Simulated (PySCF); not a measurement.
A species of formula C5H7F2NOSi has this rotational fingerprint, computed with PBE0-D3(BJ)/def2-SVP geometry optimisation, gas phase in PySCF:

| Quantity | Value |
| --- | --- |
| Rotational constants | A = 1630, B = 883.4, C = 657.3 MHz |
| Dipole components | \|μa\| = 2.90 D, \|μb\| = 0.87 D, \|μc\| = 0.51 D |
| Inertial defect | -113.25 u·Å² |
| κ | -0.54 |

Task: Which structure is it? (One computed conformer of each.)
A. `[N:1]#[C:2][Si@@H:3]1[CH2:4][C@@H:5]([F:6])[O:7][CH2:8][C@@H:9]1[F:10]` with C2–Si3–C4–C5 -161°, Si3–C4–C5–F6 -63°, C4–C5–O7–C8 -70°, C5–O7–C8–C9 65°
B. `[N:1]#[C:2][Si@@H:3]1[CH2:4][C@@H:5]([F:6])[O:7][CH2:8][C@H:9]1[F:10]` with C2–Si3–C4–C5 -159°, Si3–C4–C5–F6 -68°, C4–C5–O7–C8 -70°, C5–O7–C8–C9 72°
C. `[N:1]#[C:2][C@:3]1([CH:4]([F:5])[F:6])[CH2:7][O:8][SiH2:9][CH2:10]1` with C2–C3–C4–F5 -65°, C2–C3–C7–O8 -78°, C3–C7–O8–Si9 -27°, C7–O8–Si9–C10 5°, O8–Si9–C10–C3 18°
D. `[N:1]#[C:2][Si@@H:3]1[CH2:4][C@H:5]([F:6])[O:7][CH2:8][C@@H:9]1[F:10]` with C2–Si3–C4–C5 -75°, Si3–C4–C5–F6 72°, C4–C5–O7–C8 69°, C5–O7–C8–C9 -74°

Result: B. It is N#C[Si@@H]1C[C@@H](F)OC[C@H]1F, an asymmetric top, point group C1. The candidates at the same level (rigid rotor, commonest isotopes):

```json
{"SMILES": "N#C[Si@@H]1C[C@@H](F)OC[C@@H]1F", "A (MHz)": "1886", "B (MHz)": "882.6", "C (MHz)": "701.6", "μa (D)": "3.04", "μb (D)": "0.37", "μc (D)": "1.18", "Δ (u·Å²)": "-120.21", "point group": "C1", "rotor": "asymmetric top"}
{"SMILES": "N#C[Si@@H]1C[C@H](F)OC[C@@H]1F", "A (MHz)": "1356", "B (MHz)": "1110", "C (MHz)": "834.1", "μa (D)": "2.74", "μb (D)": "1.53", "μc (D)": "3.74", "Δ (u·Å²)": "-222.20", "point group": "C1", "rotor": "asymmetric top"}
{"SMILES": "N#C[C@]1(C(F)F)CO[SiH2]C1", "A (MHz)": "1674", "B (MHz)": "943.5", "C (MHz)": "774.6", "μa (D)": "0.33", "μb (D)": "2.82", "μc (D)": "1.95", "Δ (u·Å²)": "-185.14", "point group": "C1", "rotor": "asymmetric top"}
{"SMILES": "N#C[Si@@H]1C[C@@H](F)OC[C@H]1F", "A (MHz)": "1630", "B (MHz)": "883.4", "C (MHz)": "657.3", "μa (D)": "2.90", "μb (D)": "0.87", "μc (D)": "0.51", "Δ (u·Å²)": "-113.25", "point group": "C1", "rotor": "asymmetric top"}
```

`N#C[Si@@H]1C[C@H](F)OC[C@@H]1F` has C 27 % too high; `N#C[Si@@H]1C[C@@H](F)OC[C@@H]1F` has A 16 % too high; `N#C[C@]1(C(F)F)CO[SiH2]C1` has C 18 % too high. No structure here is proved a minimum.

Run times: 4 timed runs behind this (PBE0-D3(BJ)/def2-SVP geometry optimisation; inputs of 17 atoms) needed 87 s to 4 min of wall time each, on one thread of various Arm Neoverse and Intel Xeon processors. The hosts were shared, so the times are rough.
